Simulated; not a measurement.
Species: Rn37+. Configuration: [Kr] 4d10 4f3. All-electron calculation, scalar-relativistic Kohn-Sham, PBE, spin-polarised, spherical densities, finite nucleus; open shells are filled with parallel spins first (spin-orbit coupling, left out, can overturn this in heavy ions); Fermi nuclear charge, rms radius 5.6915 fm. Program: a radial shooting solver on a logarithmic mesh with Libxc functionals. Some entries of the table are withheld. Estimate them.

orbital  occ.  eigenvalue (eV)  <r^2> (bohr^2)  <1/r> (bohr^-1)
1s down     1        -100020.1       0.0003153            109.2
1s up       1        -100020.1       0.0003153            109.2
2s up       1        -19417.23        0.004754            25.70
2s down     1        -19417.07        0.004753            25.70
2p up       3        -16694.79        0.004120            22.18
2p down     3        -16694.65        0.004119            22.18
3s up       1        -5861.386         0.03023            9.555
3s down     1        -5856.748         0.03020            9.562
3p up       3        -5089.377         0.03159            8.550
3p down     3        -5084.577         0.03155            8.556
3d up       5        -4353.853         0.02613            7.984
3d down     5        -4350.188         0.02608            7.990
4s up       1        -2384.858          0.1297            4.381
4s down     1        -2378.435          0.1299            4.374
4p up       3              (1)          0.1440            3.975
4p down     3              (2)          0.1443            3.969
4d up       5        -1828.225          0.1484            3.677
4d down     5        -1822.225          0.1488            3.670
4f up       3        -1540.158             (3)            3.418
4f down     0        -1533.049             (4)            3.413

Answer. 
(1) 4p up eigenvalue (eV): -2114.312
(2) 4p down eigenvalue (eV): -2108.320
(3) 4f up <r^2> (bohr^2): 0.1309
(4) 4f down <r^2> (bohr^2): 0.1314

Time and hardware: the calculation behind this took 0.19 s (wall time) on one thread (processor not recorded).
